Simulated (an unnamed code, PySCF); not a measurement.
Reaction 2 R1 → P1, each structure at its B3LYP-D3(BJ)/def2-TZVP stationary point, reached from a drawn start (curvature not checked).
R1, Cl2Co (SMILES [Cl][Co][Cl]) (charge 0, multiplicity 4):
```xyz
3

Co     0.000     0.000    -0.001
Cl     2.099    -0.004     0.009
Cl    -2.099     0.004    -0.008
```
P1, Cl4Co2 (SMILES [Cl][Co]1<-[Cl][Co]([Cl])<-[Cl]1) (charge 0, multiplicity 7):
```xyz
6

Co     1.59674     0.00393    -0.00724
Co    -1.59678    -0.00552    -0.00070
Cl    -0.00506     1.67398    -0.02123
Cl     0.00510    -1.67574     0.00678
Cl     3.71521     0.01400     0.00447
Cl    -3.71522    -0.01055     0.01792
```

P less R. No zero-point or thermal terms; open shells are unrestricted; no spin–orbit coupling. One arrangement of each flexible species, with no search for the lowest. The spin states of the d-block species are the ones drawn and need not be the lowest.

Correlated levels freeze the cores. CBS: X⁻³ extrapolation of the correlation energy, Hartree–Fock from the larger set.

The values were computed with the unnamed code with Gaussian orbitals; PySCF for the D3/D4 terms. Each number belongs to the level named beside it.

PBE/def2-TZVPP gives -128.9 kJ/mol for the reaction energy.

Task: Predict the shift from PBE, with its sign, for: PBE-D3(BJ)/def2-TZVPP, r2SCAN/def2-TZVPP, PBE0/def2-TZVPP, wB97M-V/def2-TZVPP, B2PLYP/def2-TZVPP, MP2/CBS(def2-TZVPP, def2-QZVPP), MP2/CBS(def2-TZVPP, def2-QZVPP) + ΔCCSD(T)/def2-SVP.

Result: PBE-D3(BJ)/def2-TZVPP -10.6; r2SCAN/def2-TZVPP -13.5; PBE0/def2-TZVPP -8.4; wB97M-V/def2-TZVPP -16.7; B2PLYP/def2-TZVPP -0.8; MP2/CBS(def2-TZVPP, def2-QZVPP) -32.8; MP2/CBS(def2-TZVPP, def2-QZVPP) + ΔCCSD(T)/def2-SVP -32.6 kJ/mol. 0 of 7 lie above PBE; the widest gap is to MP2/CBS(def2-TZVPP, def2-QZVPP).
